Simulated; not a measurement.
Program: an electronic-structure code. Geometries: PBE0-D4/def2-TZVP. ΔE: electronic, gas phase. CCSD(T)/CBS is the MP2 limit (def2-TZVPP, def2-QZVPP) plus CCSD(T) − MP2 in def2-TZVPP, frozen cores. This one scheme is used for every species. Functionals use def2-TZVPP. Each species was taken in one conformer, which may not be the lowest.

Reaction (ligand exchange at the Si–O bond): `CO[SiH](N)[SiH3]` + NH₃ → `N[SiH](N)[SiH3]` + CH₃OH

`CO[SiH](N)[SiH3]`:

Z-matrix (Å, degrees):
```
C
O 1 1.406
H 1 1.098 2 111.7
H 1 1.091 2 108.5 3 119.1
H 1 1.096 2 111.5 3 -121.5
Si 2 1.650 1 123.0 3 56.8
Si 6 2.351 2 110.6 1 -55.6
N 6 1.710 2 116.5 1 64.5
H 6 1.482 2 102.8 1 -177.5
H 7 1.489 6 112.1 2 -33.7
H 7 1.493 6 110.4 2 86.4
H 7 1.488 6 110.4 2 -154.7
H 8 1.005 6 122.5 2 -87.6
H 8 1.007 6 122.6 2 71.8
```

NH₃:

```xyz
4

N    -0.076   -0.144    0.230
H     0.654    0.530    0.430
H     0.276   -0.756   -0.496
H    -0.854    0.370   -0.165
```

`N[SiH](N)[SiH3]`:

```xyz
12

N    -1.423   -0.815   -0.992
Si    0.063   -0.037   -0.630
N    -0.208    1.656   -0.674
Si    0.962   -0.466    1.501
H    -1.423   -1.705   -1.463
H    -2.227   -0.707   -0.396
H     0.994   -0.594   -1.661
H     0.387    2.291   -0.169
H    -0.614    2.089   -1.489
H     1.467   -1.865    1.583
H    -0.074   -0.293    2.559
H     2.097    0.445    1.832
```

CH₃OH:

```xyz
6

C     0.228    0.186   -0.201
O    -0.276   -0.420    0.968
H     1.172    0.661    0.067
H    -0.443    0.959   -0.594
H     0.428   -0.543   -0.996
H    -1.109   -0.844    0.756
```

```csv
species,ωB97X-V energy (Eh)
`CO[SiH](N)[SiH3]`,-752.48851
NH₃,-56.56247
`N[SiH](N)[SiH3]`,-693.29943
CH₃OH,-115.73250
```

(1) Work out ΔE.

Largest T1 diagnostic among the species: 0.012.

Results:

(1) ΔE = (-693.29943) + (-115.73250) − (-752.48851) − (-56.56247) = 0.01905 Eh = +0.52 eV. CCSD(T)/CBS gives +0.51 eV.

In def2-TZVPP, CCSD(T) changes the Hartree–Fock value by +0.03 eV (the triples alone add +0.01 eV) and MP2 changes it by +0.04 eV. The D4 term adds +0.05 eV with B3LYP and +0.03 eV with PBE0; it sums over pairs of atoms, weighted by their polarisabilities, and B3LYP, whose exchange is more repulsive, gets the larger term.

B3LYP here is the variant with VWN-RPA as its local correlation; programs differ in this.

Wall-clock times of runs on species here (4 to 14 atoms): PBE0-D4/def2-TZVPP single point (4 runs), 0.46 to 5.5 s each on 2 to 4 threads, plus one NVIDIA H100 GPU for one of the runs; CCSD(T)/def2-TZVPP single point (4 runs), 1.6 s to 2.3 min each on 2 to 4 threads, plus one NVIDIA H100 GPU for one of the runs; PBE0-D4/def2-TZVP relaxation (4 runs), 2.4 to 40 s each on 2 to 4 threads, plus one NVIDIA H100 GPU for one of the runs; CCSD(T)/def2-QZVPP single point (2 runs), 10 to 87 s each on 2 threads. The processor was AMD EPYC 7R13 (where recorded). Some hosts and some GPUs were shared, so the times are rough. The program was a development build.
